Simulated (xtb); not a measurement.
C$_{4}$H$_{12}$NSi, charge +1, singlet, geometry from GFN2-xTB (a state made from the parent by changing its charge); GFN2-xTB with ALPB(water) (xtb).

A correct input:

xtb was given this input:
```
$ xtb mol.xyz --gfn 2 --chrg 1 --uhf 0 --alpb water --json

# file mol.xyz
18

C     -1.85054002    -1.49694843     0.53962440
C     -1.36655160    -0.60559886    -0.59525457
N     -0.09604939     0.06539479    -0.26268626
Si    -0.10197522     1.58472816     0.44095017
C      1.07553942    -0.76566809    -0.54633143
C      2.38772143    -0.15034967    -0.10530677
H     -2.02082288    -0.91317112     1.44114347
H     -1.13470117    -2.28218778     0.76423659
H     -2.78623798    -1.96820520     0.25328311
H     -2.12844439     0.14431490    -0.81826992
H     -1.20561781    -1.19962182    -1.49655754
H     -1.42609854     2.16591842     0.54986807
H      1.10945133     2.23061876     0.89360623
H      0.93704022    -1.72898566    -0.04857817
H      1.09968035    -0.94815587    -1.62538904
H      3.19866196    -0.83037726    -0.35411053
H      2.57454828     0.78962528    -0.62161793
H      2.40552400     0.00766015     0.97149718
```

It converges to -19.01914 Eh.

Edit:
```diff
 # file mol.xyz
-18
+19
+C     1.07553942   -0.76566809   -0.54633143
```

Problem. What happens when this is run?

Solution. The line of atom 5 was pasted twice. The program stops before any SCF cycle: `-1- Found *very* short distance of  0.000E+00 for C5-C6`.

Edit:
```diff
-$ xtb mol.xyz --gfn 2 --chrg 1 --uhf 0 --alpb water --json
+$ xtb mol.xyz --gfn 2 --alpb water --json
+# file .CHRG
+2
+
```

Problem. What happens when this is run?

Solution. A .CHRG file left from another job sets the charge, as no --chrg was typed. The run ends without an error, but with the wrong result: -18.58486 Eh against -19.01914 Eh for the correct input (272.5 kcal/mol). Signs: gap 3.37 eV in place of 3.07 eV; gradient norm 0.081 Eh/bohr in place of 0.005 Eh/bohr.

Edit:
```diff
-C      1.07553942    -0.76566809    -0.54633143
+C     1.07553942   -0.76566809
```

Problem. What does the program do after this edit?

Solution. The z coordinate of atom 5 was lost. The program stops before any SCF cycle: `-1- Error: Could not parse coordinates from xyz file`.

Edit:
```diff
 # file mol.xyz
-18
+19
```

Problem. What does the program do after this edit?

Solution. The first line of the XYZ file counts one atom too many. The program stops before any SCF cycle: `-1- Error: Atom number missmatch in xyz file`.
